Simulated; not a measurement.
The indium ion In3+, 46 electrons, occupied as [Kr] 4d10.

Method: Dirac Kohn-Sham, PBEsol, spin-unpolarised, spherical densities, finite nucleus; Fermi nuclear charge, rms radius 4.6156 fm; computed with a radial shooting solver on a logarithmic mesh with Libxc functionals.

Energy parts (eV):
| part | energy |
|---|---|
| total | -159960.760 |
| kinetic | 168059.858 |
| electron-nucleus | -386896.492 |
| Hartree | 63133.989 |
| exchange-correlation | -4258.116 |

Orbitals (lengths in bohr, moments of r in powers of bohr; r(max) is where P^2 peaks; r(90%) holds 90 % of the orbital's charge):
| orbital | occ. | eigenvalue (eV) | <1/r> | <r> | r(90%) | r(max) |
|---|---|---|---|---|---|---|
| 1s1/2 | 2 | -27750.29 | 51.84 | 0.02972 | 0.0534 | 0.01922 |
| 2s1/2 | 2 | -4179.303 | 11.99 | 0.1282 | 0.199 | 0.1088 |
| 2p1/2 | 2 | -3900.173 | 11.98 | 0.1085 | 0.178 | 0.08385 |
| 2p3/2 | 4 | -3689.462 | 11.19 | 0.1138 | 0.185 | 0.08828 |
| 3s1/2 | 2 | -816.8762 | 4.225 | 0.3486 | 0.513 | 0.3159 |
| 3p1/2 | 2 | -704.1827 | 4.133 | 0.3396 | 0.511 | 0.3022 |
| 3p3/2 | 4 | -666.1243 | 3.940 | 0.3507 | 0.527 | 0.3123 |
| 3d3/2 | 4 | -466.5600 | 3.784 | 0.3224 | 0.509 | 0.2564 |
| 3d5/2 | 6 | -458.7597 | 3.734 | 0.3259 | 0.514 | 0.2594 |
| 4s1/2 | 2 | -149.0584 | 1.644 | 0.8479 | 1.23 | 0.7699 |
| 4p1/2 | 2 | -112.2234 | 1.526 | 0.9003 | 1.33 | 0.7993 |
| 4p3/2 | 4 | -105.5444 | 1.463 | 0.9304 | 1.37 | 0.8242 |
| 4d3/2 | 4 | -48.3947 | 1.168 | 1.142 | 1.78 | 0.9242 |
| 4d5/2 | 6 | -47.5045 | 1.152 | 1.156 | 1.80 | 0.9342 |
| 5s1/2 | 0 | -32.9314 | 0.5847 | 2.215 | 3.19 | 1.975 |
| 5p1/2 | 0 | -24.9940 | 0.5019 | 2.555 | 3.70 | 2.261 |
| 5p3/2 | 0 | -24.2369 | 0.4869 | 2.626 | 3.80 | 2.332 |

The highest occupied level is 4d5/2 at -47.504 eV. For comparison, the ionisation energy in NIST's Atomic Spectra Database is 55.45 eV (measured). In exact Kohn-Sham theory the highest level is minus the ionisation energy, but local and semilocal functionals leave it too shallow, through self-interaction and a potential that decays too fast; potentials with the right tail come closer. The electron density at the nucleus is 1.744e+05 e/bohr^3.

Cost: the calculation behind this took 0.11 s (wall time) on one thread (processor not recorded).
